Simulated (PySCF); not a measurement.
All values below come from PySCF 2.14.0 with TPSSh-D3(BJ)/def2-TZVP // BP86-D3(BJ)/def2-SVP. All species are isolated molecules in the gas phase. One relaxed conformer stands for a flexible species; it need not be the lowest. 

Reference species: [Ti(F)3(CH3)] (neutral, multiplicity 1).

The HOMO–LUMO gap is 4.93 eV and the HOMO is -8.04 eV. The LUMO is -3.11 eV.

Changed species: [Ti(F)2(CH3)2] (2 of 4 F replaced by CH3; the reference has 1 of 4 F replaced by CH3).

Give the shifts of the HOMO–LUMO gap, HOMO and LUMO.

the HOMO–LUMO gap falls by 0.18 eV, to 4.75 eV; the HOMO increases by 0.50 eV, to -7.54 eV; the LUMO increases by 0.33 eV, to -2.78 eV.
